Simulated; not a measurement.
Species: the uranium ion U+. Configuration: [Rn] 5f3 7s1.5 6d0.5 (fractional occupations, a model configuration).

Method: Dirac Kohn-Sham, LDA (Slater exchange, Perdew-Zunger correlation), spin-unpolarised, spherical densities, finite nucleus; open shells fill j = l - 1/2 first; Fermi nuclear charge, rms radius 5.8571 fm; computed with a radial shooting solver on a logarithmic mesh with Libxc functionals.

Energy parts (eV):
total: -763297.64
kinetic: 932999.02
electron-nucleus: -1968030.17
Hartree: 284361.76
exchange-correlation: -12628.25

Orbitals (lengths in bohr, moments of r in powers of bohr; <r^-3> diverges for s and p1/2; r(max) is where P^2 peaks):
orbital  occ.  eigenvalue (eV)    r(max)   <r^-3>
1s1/2       2        -115566.9  0.008138        -
2s1/2       2        -21592.39   0.04861        -
2p1/2       2        -20850.10   0.03465        -
2p3/2       4        -17027.39   0.04359    35310
3s1/2       2        -5454.990    0.1372        -
3p1/2       2        -5111.321    0.1269        -
3p3/2       4        -4230.760    0.1446     8754
3d3/2       4        -3675.468    0.1112     1559
3d5/2       6        -3496.590    0.1159     1200
4s1/2       2        -1393.423    0.3053        -
4p1/2       2        -1237.587    0.3010        -
4p3/2       4        -1007.767    0.3356     2308
4d3/2       4        -756.5256    0.3232    385.6
4d5/2       6        -714.2287    0.3332    288.7
4f5/2       6        -383.7508    0.2831    71.18
4f7/2       8        -372.7312    0.2875    66.62
5s1/2       2        -314.6945    0.6342        -
5p1/2       2        -253.9008    0.6522        -
5p3/2       4        -199.2274    0.7246    546.7
5d3/2       4        -109.7313    0.7842    75.15
5d5/2       6        -101.6374    0.8082    55.43
5f5/2       3         -10.3135     1.056    5.753
5f7/2       0          -9.4763     1.077    5.206
6s1/2       2         -54.2759     1.351        -
6p1/2       2         -36.6681     1.474        -
6p3/2       4         -27.6940     1.671    85.98
6d3/2     0.5          -8.7962     2.294    5.764
6d5/2       0          -8.1940     2.401    4.059
6f5/2       0          -1.1653     8.219  0.05458
6f7/2       0          -1.1571     8.324  0.05586
7s1/2     1.5          -9.7968     3.312        -
7p1/2       0          -6.4379     3.976        -
7p3/2       0          -5.4080     4.509    10.32

The highest occupied level is 6d3/2 at -8.796 eV. The configuration is held as typed, so some empty levels lie below it. The electron density at the nucleus is 6.108e+06 e/bohr^3. The density falls to 0.001 e/bohr^3 at r = 4.88 bohr. Summed over all electrons, <r^2> = 81.47 bohr^2, which gives a Langevin (diamagnetic) susceptibility term of -64.5 x 10^-6 cm^3/mol.

The run behind this took 0.18 s (wall time) on one thread (processor not recorded).
